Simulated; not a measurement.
All-electron atom: the plutonium ion Pu3+ in [Rn] 5f5 (the NIST ground configuration). All-electron calculation, Dirac Kohn-Sham, BP86, spin-unpolarised, spherical densities, finite nucleus; open shells fill j = l - 1/2 first; Fermi nuclear charge, rms radius 5.8948 fm. Program: a radial shooting solver on a logarithmic mesh with Libxc functionals.

Spin-orbit splittings of the eigenvalues, e(l+1/2) - e(l-1/2), with zeta = 2 splitting/(2l+1) and mean radii in bohr:

shell  occ.  splitting (eV)  zeta (eV)  <r> j=l-1/2  <r> j=l+1/2
2p        6            4262       2841      0.04412      0.05463
3p        6           987.5      658.3       0.1336       0.1525
3d       10           198.0      79.19       0.1313       0.1369
4p        6           260.2      173.5       0.3069       0.3439
4d       10           47.55      19.02       0.3398       0.3508
4f       14           12.62      3.606       0.3379       0.3433
5p        6           63.23      42.16       0.6639       0.7431
5d       10           9.425      3.770       0.8269       0.8548
5f        5           1.128     0.3222        1.284        1.317
6p        6           10.58      7.051        1.558        1.778
6d        0          0.9234     0.3694        2.406        2.491
7p        0           1.950      1.300        3.666        4.100

Timing: the calculation behind this needed 0.21 s (wall time) on one thread (processor not recorded).
